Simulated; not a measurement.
A set of 12 reactions (hydrogenolysis), with CCSD(T)/CBS values in kJ/mol:

| reaction | ΔE |
| --- | --- |
| `CS[SiH](F)S` + H₂ → `CS[SiH2]S` + H–F | 117.0 |
| `[OH][Ga]([Cl])[Br]` + H₂ → `[OH][GaH][Br]` + HCl | 84.5 |
| `[SiH3][C@H]1B[Si@@H]1Br` + H₂ → `Br[SiH]1BC1` + SiH₄ | 4.6 |
| `F[SiH]1BO1` + H₂ → `B1O[SiH2]1` + H–F | 115.9 |
| `B/C=C1\O[SiH2]1` + H₂ → `C=C1O[SiH2]1` + BH₃ | 26.8 |
| `N=C(O)[SiH2][SeH]` + H₂ → `N=C[SiH2][SeH]` + H₂O | -42.2 |
| `CNC(N)=O` + H₂ → `CNC=O` + NH₃ | -21.5 |
| `CCC(O)CC` + H₂ → `CCCCC` + H₂O | -90.7 |
| `C[Si](O)(F)F` + H₂ → `C[SiH](F)F` + H₂O | 102.2 |
| `CC[SiH](F)[SiH3]` + H₂ → `CC[SiH2][SiH3]` + H–F | 107.4 |
| `C=C[SiH](F)O[SiH3]` + H₂ → `C=C[SiH2]O[SiH3]` + H–F | 138.1 |
| `C=C[Si](N)(O)Cl` + H₂ → `C=C[SiH](O)Cl` + NH₃ | 48.6 |

Isolated molecules relaxed with PBE0-D4/def2-TZVP; ΔE leaves out vibrations. CCSD(T)/CBS adds triple-zeta CCSD(T) − MP2 to the extrapolated MP2 energy (def2 sets, frozen cores). This one scheme is used for every species. DFT in def2-TZVPP. For Br, Ga, Se outer-core shells are correlated without core-valence functions, which leaves a few kJ/mol of doubt a bond. Scalar relativity is left out up to krypton. Each species was taken in one conformer, which may not be the lowest.

**Question.** Give the mean, mean absolute and largest difference (level minus CCSD(T)/CBS, kJ/mol) for: PBE-D4, r2SCAN-D4, PBE0-D4, ωB97X-V, B2PLYP, PBE, PBE0, MP2/def2-TZVPP, SCS-MP2/def2-TZVPP, CCSD/def2-TZVPP, HF/def2-QZVPP, SCS-MP2/def2-QZVPP, MP2/CBS(def2), CCSD/CBS(def2). (Estimate.)

**Answer.** The program gave:
```
             level  mean  mean absolute  largest
            PBE-D4   1.7            7.2     21.9
         r2SCAN-D4   8.5            8.7     21.9
           PBE0-D4  -0.3            5.5     13.3
           ωB97X-V   3.0            4.1     13.2
            B2PLYP   0.6            4.0    -13.5
               PBE  -2.0            8.2     18.1
              PBE0  -3.5            6.4     10.0
    MP2/def2-TZVPP   4.2            4.2      8.0
SCS-MP2/def2-TZVPP   1.1            2.4     -4.0
   CCSD/def2-TZVPP  -3.2            3.2     -7.8
     HF/def2-QZVPP  -6.3            8.9    -26.9
SCS-MP2/def2-QZVPP   1.4            2.3      4.8
     MP2/CBS(def2)   4.6            4.9      8.1
    CCSD/CBS(def2)  -2.8            2.8     -6.9
```

The largest T1 diagnostic in the set is 0.017, for `B1O[SiH2]1` (customary mark 0.02).

CCSD(T)/CBS is a level of theory with its own doubt, and the functionals carry their triple-zeta basis error, so these figures describe this set and don't rank the functionals.

Wall-clock times of runs on species here (2 to 18 atoms): CCSD(T)/def2-QZVPP single point (7 runs), 0.15 to 12 s each on 2 threads; r2SCAN-D4/def2-TZVPP single point (31 runs), 0.2 to 13 s each on 2 to 4 threads, plus one NVIDIA H100 GPU for 4 of the runs; MP2/def2-QZVPP single point (24 runs), 4.1 to 49 s each on 2 to 4 threads, plus one NVIDIA H100 GPU for 4 of the runs; PBE0-D4/def2-TZVP vibrational analysis (25 runs), 0.15 s to 4.9 min each on 2 to 4 threads, plus one NVIDIA H100 GPU for one of the runs. They ran on various AMD EPYC, Arm Neoverse and Intel Xeon processors (where recorded). Some hosts and some GPUs were shared with other jobs. The program was a development build.
